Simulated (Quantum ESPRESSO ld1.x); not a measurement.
F2.25+, 6.75 electrons, occupied as [He] 2s2 2p(up 1.75, down 1) (fractional occupations, a model configuration). Calculated with ld1.x of Quantum ESPRESSO 7.5: scalar-relativistic Kohn-Sham, LDA (Slater exchange, Perdew-Wang correlation), spin-polarised, spherical densities, point nucleus.

Unscreened Slater integrals over Kohn-Sham orbitals (cm^-1). They are taken over the spin-up orbitals.

\begin{tabular}{lr}
integral & value \\ \hline
F0(2p,2p) & 231100 \\
F2(2p,2p) & 106410 \\
F0(2p,2s) & 223660 \\
G1(2p,2s) & 134950 \\
F0(2p,1s) & 325440 \\
G1(2p,1s) & 41446 \\
F0(2s,2s) & 219010 \\
F0(2s,1s) & 309440 \\
G0(2s,1s) & 24706 \\
F0(1s,1s) & 1167300 \\
\end{tabular}

Derived for the open shells (J is the average intra-shell exchange parameter used in DFT+U). 2p: J = F2/5 = 21280 cm^-1.

Time and hardware: the calculation behind this took 0.76 s (wall time) on one thread (processor not recorded).
